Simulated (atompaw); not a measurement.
## Varying the PAW (atompaw) potential for strontium (Sr)

Base potential:

atompaw 4.2.0.5 input, output lines left out:

```
Sr 38
LDA-PW scalarrelativistic loggrid 1500 logderivrange -5 5 251
5 5 4 0 0 0
5 0 1
5 1 0
4 2 1
0 0 0
c
c
c
v
v
c
c
v
v
c
v
2
2.60 2.10 2.30 2.00
n
n
y
1.15
n
custom polynom2 7 10 vanderbiltortho besselshape
3 0.5 troulliermartins
1.50
2.25
2.50
2.60
2.55
2.60
```

Cutoffs, loose and tight: the cutoffs (Ry, on a coarse ladder) from which the occupation-weighted sum of valence levels, in a spherical-Bessel basis at the reference potential, stays within 10 and 1 mRy of its value at 400 Ry. They see the waves, projectors and local potential, not the compensation charge or the core. A dash means not determined.

```csv
change,outcome,"cutoff, loose","cutoff, tight",bound ghosts
base,generated,30 Ry,60 Ry,none
"augmentation besselshape compensation charge, radius 2.38 bohr; PAW radius 2.60 bohr; waves and projectors: custom polynom2 7 10 vanderbiltortho",generated,30 Ry,60 Ry,none
wave 4p (bound): rc 2.50 bohr becomes 4p (bound): rc 2.46 bohr,generated,30 Ry,70 Ry,none
"local potential vpsmatchnc scheme with l = 3 at 0.5 Ry, radius 2.30 bohr",generated,30 Ry,60 Ry,none
wave 4d channel at 1.15 Ry: rc 2.60 bohr becomes 4d channel at 7.86 Ry: rc 2.60 bohr,generated,30 Ry,60 Ry,none
"local potential troulliermartins scheme with l = 3 at 0.5 Ry, radius 2.32 bohr",generated,30 Ry,60 Ry,none
"augmentation besselshape compensation charge, radius 2.10 bohr; PAW radius 2.60 bohr; waves and projectors: custom rrkj vanderbiltortho",failed: atompaw: The overlap operator has at least one negative eigenvalue!,–,–,–
"all radii scaled by about 1.14 (s 1.70, p 2.84, d 2.90 bohr); local potential troulliermartins scheme with l = 3 at 0.5 Ry, radius 2.62 bohr; augmentation besselshape compensation charge, radius 2.38 bohr; PAW radius 2.96 bohr; waves and projectors: custom polynom2 7 10 vanderbiltortho; core correction smooth core density matched at 2.28 bohr",generated,21 Ry,45 Ry,none
reference 4s2 4p6 4d0 5s1 5p1,generated,25 Ry,60 Ry,none
"augmentation sinc compensation charge, radius 2.10 bohr; PAW radius 2.60 bohr; waves and projectors: custom polynom2 7 10 vanderbiltortho",generated,30 Ry,60 Ry,none
core correction smooth core density matched at 1.34 bohr,generated,30 Ry,60 Ry,none
wave 4d (bound): rc 2.55 bohr becomes 4d (bound): rc 1.66 bohr,failed: atompaw: The overlap operator has at least one negative eigenvalue!,–,–,–
"augmentation besselshape compensation charge, radius 2.10 bohr; PAW radius 2.60 bohr; waves and projectors: custom polynom vanderbiltortho",generated,21 Ry,35 Ry,none
```

Run times: 13 timed runs behind this (2 unconverged or failed) lasted 9.1 to 11 s of wall time each (median 10 s), on one thread (processor not recorded).
